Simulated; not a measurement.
Reactions of `[Cl][AlH][Cl]`.

Computed with an electronic-structure code on PBE0-D4/def2-TZVP structures; ΔE is electronic, products minus reactants. CBS: MP2 limit from def2 TZ/QZ plus the TZ coupled-cluster correction, frozen cores. Small cases extrapolate CCSD(T) itself. Functionals use def2-TZVPP. B3LYP here is the variant with VWN-RPA as its local correlation; programs differ in this. No spin–orbit coupling; open shells (•) take unrestricted orbitals. Spin–orbit coupling would lower the free atoms: a little for F. def2 core potentials past Kr. Bonds to Ge, Sn are less sure, by a few kJ/mol each and by 10 to 20 or more in all where they break to atoms, as the def2 sets lack core-valence functions. Scalar relativity is left out up to krypton. One conformer a species, not always the lowest. Close contacts that the SMILES don't draw, and that count in the energies: H···Al 1.99 Å in `B[NH][AlH][Cl]`.

```csv
reaction,PBE0-D4 (kJ/mol),B3LYP-D4 (kJ/mol),CCSD/CBS(def2) (kJ/mol),ωB97X-V (kJ/mol),CCSD(T)/CBS(def2) (kJ/mol)
`[Cl][AlH][Cl]` + `C=[CH][Al]([CH3])[CH3]` → `[CH3][Al]([CH3])[AlH][Cl]` + `C=CCl`,208,221,227,219,225
`[Cl][AlH][Cl]` + `[SiH3]`• → `[Cl][Al][Cl]`• + SiH₄,-40,-41,-35,-36,-36
`[Cl][AlH][Cl]` + F• → `[Cl][Al][Cl]`• + H–F,-225,-220,-217,-206,-225
`[Cl][AlH][Cl]` + `BN` → `B[NH][AlH][Cl]` + HCl,89,95,91,92,88
`[Cl][AlH][Cl]` + `C#C[SiH3]` → `C#C[SiH2][AlH][Cl]` + HCl,147,157,162,159,160
`[Cl][AlH][Cl]` + `[CH3][GeH2][SiH2]P` → `P[SiH2][AlH][Cl]` + `[CH3][GeH2][Cl]`,86,89,95,89,95
`[Cl][AlH][Cl]` + H₂O → `[OH][AlH][Cl]` + HCl,25,18,23,20,24
`[Cl][AlH][Cl]` + `CC(C)[O][Sn][SH]` → `CC(C)[O][AlH][Cl]` + `[SH][Sn][Cl]`,-49,-51,-47,-48,-43
`[Cl][AlH][Cl]` + NH₃ → `[NH2][AlH][Cl]` + HCl,67,63,66,65,66
`[Cl][AlH][Cl]` + `C=C[CH2][Al]([F])[F]` → `C=C[CH2][AlH][Cl]` + `[F][Al]([F])[Cl]`,6,10,10,9,8
```

Largest T1 diagnostic: 0.016, for `CC(C)[O][Sn][SH]`.

Extrapolated directly: `[Cl][AlH][Cl]` + H₂O → `[OH][AlH][Cl]` + HCl.

Wall times of runs on species here (2 to 14 atoms): PBE0-D4/def2-TZVPP single point (26 runs), 0.15 to 23 s each on 2 to 4 threads, plus one NVIDIA H100 GPU for one of the runs; PBE0-D4/def2-TZVP vibrational analysis (23 runs), 0.8 s to 2.8 min each on 2 to 4 threads, plus one NVIDIA H100 GPU for one of the runs. They ran on various AMD EPYC, Arm Neoverse and Intel Xeon processors (where recorded). Some hosts and some GPUs were shared, and the program was a development build.
